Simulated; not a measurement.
Al(NMe3)H3 (C3H12AlN). Charge 0, multiplicity 1. Geometry PBE-D4/def2-SVP; atoms count from 1.

```tsv
atom	x (Å)	y (Å)	z (Å)
Al1	-0.6605	-0.8079	-1.6432
C2	0.1131	-0.9823	1.1730
C3	1.3992	0.6155	-0.1297
C4	-0.8805	1.1397	0.5288
N5	0.0512	0.0627	0.1276
H6	0.4840	-0.5617	2.1348
H7	0.7904	-1.7923	0.8414
H8	-0.8966	-1.4093	1.3247
H9	2.0709	-0.1978	-0.4647
H10	1.3371	1.3730	-0.9341
H11	1.8185	1.0856	0.7883
H12	-0.9418	1.8916	-0.2811
H13	-1.8886	0.7116	0.6871
H14	-0.5379	1.6339	1.4657
H15	-2.1132	-1.3101	-1.1348
H16	0.4773	-1.9375	-1.8672
H17	-0.6224	0.4852	-2.6166
```

Another isomer (singlet) lies 1.78 eV lower at PBE0-D4/def2-TZVP; other spin states weren't run for this one.

Q: Estimate the Mulliken populations from the PBE0/def2-TZVP orbitals of the program.

A: 
| atom | charge (e) |
| --- | --- |
| Al1 | 0.12 |
| C2 | -0.33 |
| C3 | -0.33 |
| C4 | -0.33 |
| N5 | -0.05 |
| H6 | 0.13 |
| H7 | 0.17 |
| H8 | 0.17 |
| H9 | 0.17 |
| H10 | 0.17 |
| H11 | 0.13 |
| H12 | 0.17 |
| H13 | 0.17 |
| H14 | 0.13 |
| H15 | -0.16 |
| H16 | -0.16 |
| H17 | -0.16 |
Mulliken values depend strongly on the basis.

Q: And the Mayer bond orders between heavy atoms (over 0.3)?

A: Al1–N5 0.53 (2.10 Å); C2–N5 0.95 (1.48 Å); C3–N5 0.95 (1.48 Å); C4–N5 0.95 (1.48 Å).
